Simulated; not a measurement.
Ac50+, 39 electrons, occupied as [Ar] 3d10 4s2 4p5 4d3 4f1 (not the ground configuration).

All-electron calculation, Dirac Kohn-Sham, exchange-only LDA, spin-unpolarised, spherical densities, finite nucleus; open shells fill j = l - 1/2 first; Fermi nuclear charge, rms radius 5.6697 fm. Program: a radial shooting solver on a logarithmic mesh with Libxc functionals.

Energy parts (eV):
part                   energy
total              -651366.91
kinetic             793173.32
electron-nucleus  -1566492.53
Hartree             130851.79
exchange             -8899.49

Orbitals (lengths in bohr, moments of r in powers of bohr; r(max) is where P^2 peaks; r(90%) holds 90 % of the orbital's charge):
orbital  occ.  eigenvalue (eV)  r(90%)      <r>    r(max)
1s1/2       2        -109247.7  0.0265  0.01434  0.008624
2s1/2       2        -22234.01  0.0938  0.05945   0.05107
2p1/2       2        -21536.86  0.0814  0.04831   0.03671
2p3/2       4        -18286.17  0.0944  0.05809   0.04526
3s1/2       2        -7371.927   0.225   0.1531    0.1432
3p1/2       2        -7058.748   0.217   0.1438    0.1326
3p3/2       4        -6296.049   0.240   0.1607    0.1493
3d3/2       4        -5797.864   0.215   0.1386    0.1148
3d5/2       6        -5638.868   0.221   0.1436    0.1193
4s1/2       2        -3399.338   0.440   0.3098    0.3053
4p1/2       2        -3260.047   0.438   0.3050    0.2996
4p3/2       3        -3012.110   0.471   0.3302    0.3265
4d3/2       3        -2795.061   0.462   0.3170    0.3089
4d5/2       0        -2743.607   0.471   0.3239    0.3161
4f5/2       1        -2489.335   0.434   0.2937    0.2555
4f7/2       0        -2473.482   0.438   0.2968    0.2584

The highest occupied level is 4f5/2 at -2489.3 eV. The configuration is held as typed, so some empty levels lie below it. The density falls to 0.001 e/bohr^3 at r = 0.87 bohr. Summed over all electrons, <r^2> = 1.729 bohr^2, which gives a Langevin (diamagnetic) susceptibility term of -1.37 x 10^-6 cm^3/mol. The electron density at the nucleus is 4.828e+06 e/bohr^3.

Cost: the run behind this took 0.1 s of wall time on one thread (processor not recorded).
